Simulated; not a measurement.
**Worked example: the barrier**

An elementary step of C₂H₈SSi, singlet (C₂H₈SSi (C[SiH](C)S) → C₂H₆SSi (C[Si](C)=S) + H₂; bonds formed: H2–H4; bonds broken: Si1–H2, S3–H4). “Start” is the structure reached by relaxing down from the saddle towards the reactants; PBE0-D4/def2-TZVP structures. The saddle:

```csv
atom,x (Å),y (Å),z (Å)
Si1,0.0420,-0.3164,-0.3879
H2,-0.6414,0.8769,-1.4156
S3,0.2508,-1.6572,-1.8908
H4,-0.4395,0.0803,-1.9379
C5,1.4959,0.6366,0.2569
C6,-1.3288,-0.4682,0.8513
H7,2.0695,-0.0299,0.9107
H8,2.1516,0.9383,-0.5610
H9,1.1984,1.5132,0.8366
H10,-1.0430,-1.2405,1.5742
H11,-2.2503,-0.7953,0.3679
H12,-1.5054,0.4621,1.3957
```

Basis: def2-TZVPP and def2-QZVPP; cores frozen in the correlated methods.

Energies in eV:

| quantity | saddle | start |
| --- | --- | --- |
| Hartree–Fock, triple zeta (X = 3) | -20867.56892 | -20870.24429 |
| Hartree–Fock, quadruple zeta (X = 4) | -20868.23463 | -20870.90424 |
| MP2 correlation, X = 3 | -18.65949 | -18.08538 |
| MP2 correlation, X = 4 | -19.99587 | -19.38863 |
| CCSD(T) correlation, X = 3 | -20.96596 | -20.48361 |

Q: Work out the barrier at the basis limit: extrapolate Hartree–Fock as E(X) = E∞ + A exp(−7.88 √X) and the MP2 correlation as E(X) = E∞ + B X^−2.97 (the exponents that Neese and Valeev fitted for def2-TZVPP and QZVPP), then add CCSD(T) − MP2 in triple zeta.

A: Each step is linear, so take the differences first (saddle − start): Hartree–Fock 2.67537 (X = 3) and 2.66961 (X = 4); MP2 correlation -0.57411 and -0.60724; CCSD(T) correlation -0.48235.
Two points give E∞ = E(4) + w [E(4) − E(3)], with w = 1/(exp(7.88 (2 − √3)) − 1) = 0.1377 for Hartree–Fock and w = 1/((4/3)^2.97 − 1) = 0.7407 for the correlation.
Hartree–Fock: 2.66961 + 0.1377 × (-0.00576) = 2.6688 eV.
MP2 correlation: -0.60724 + 0.7407 × (-0.03313) = -0.6318 eV.
CCSD(T) − MP2: -0.48235 − (-0.57411) = 0.0918 eV.
Sum: 2.6688 + (-0.6318) + 0.0918 = 2.1288 eV, or 49.09 kcal/mol. Plain CCSD(T) in triple zeta gives 2.1930 eV, so the larger basis shifts the result by -0.0642 eV.

T1 diagnostic: at most 0.015.

For scale, one of the runs: CCSD(T)/def2-TZVPP, 258 basis functions, launched by `dft run in.yaml --threads 4 --pin off --events-out ev --progress --plain --max-ram 9574MiB`. The run took 110 s on 4 CPU threads of an Arm Neoverse V1 (shared host), with 5.6 GiB of host memory at its peak.
